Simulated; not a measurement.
Results of a calculation; reference values are marked as such.
Ta14+, configuration [Kr] 4d10 4f11 5s2 (the NIST ground configuration). Level of theory: scalar-relativistic Kohn-Sham, exchange-only B88, spin-polarised, spherical densities, finite nucleus; open shells are filled with parallel spins first (spin-orbit coupling, left out, can overturn this in heavy ions); Fermi nuclear charge, rms radius 5.3507 fm (a radial shooting solver on a logarithmic mesh with Libxc functionals).

Radial electron density D(r) = 4 pi r^2 rho(r):

r (bohr),D(r) (e/bohr),spin D(r)
0.002015,20.45,-0.0000233
0.002309,24.65,-0.0000286
0.002645,29.53,-0.0000351
0.00303,35.12,-0.0000432
0.003444,41.04,-0.0000527
0.003946,47.98,-0.0000655
0.004521,55.50,-0.0000820
0.005179,63.43,-0.000104
0.005886,71.03,-0.000131
0.006744,78.90,-0.000171
0.007726,86.15,-0.000227
0.008852,92.27,-0.000305
0.01014,96.76,-0.000417
0.01153,99.14,-0.000566
0.01321,99.53,-0.000785
0.01513,97.84,-0.00109
0.01733,94.66,-0.00149
0.0197,91.25,-0.00198
0.02257,88.58,-0.00262
0.02586,88.44,-0.00337
0.02963,92.07,-0.00416
0.03394,99.83,-0.00488
0.03858,110.0,-0.00535
0.0442,121.6,-0.00537
0.05063,130.7,-0.00454
0.05801,134.0,-0.00224
0.06593,130.4,0.00236
0.07554,120.9,0.0123
0.08654,110.0,0.0328
0.09915,103.2,0.0745
0.1136,104.4,0.156
0.1291,111.8,0.295
0.1479,120.0,0.545
0.1695,120.7,0.944
0.1942,109.3,1.53
0.2207,90.61,2.25
0.2528,71.19,3.18
0.2896,61.11,4.16
0.3318,62.41,5.05
0.3802,68.86,5.65
0.4321,71.49,5.79
0.495,65.77,5.46
0.5672,52.69,4.70
0.6498,37.34,3.69
0.7385,24.82,2.67
0.8461,15.17,1.70
0.9694,8.842,0.946
1.111,4.778,0.447
1.272,2.261,0.173
1.446,0.9365,0.0572
1.657,0.2883,0.0134
1.898,0.06588,0.00222
2.175,0.01064,0.000240
2.472,0.001329,0.0000175

D(r) has 4 maxima, at r = 0.0126, 0.0575, 0.160, 0.425 bohr, and minima at 0.0245, 0.104, 0.304 bohr, inside which lie 1.92, 11.09, 29.91 electrons.

Timing: the run behind this took 0.14 s (wall time) on one thread (processor not recorded).
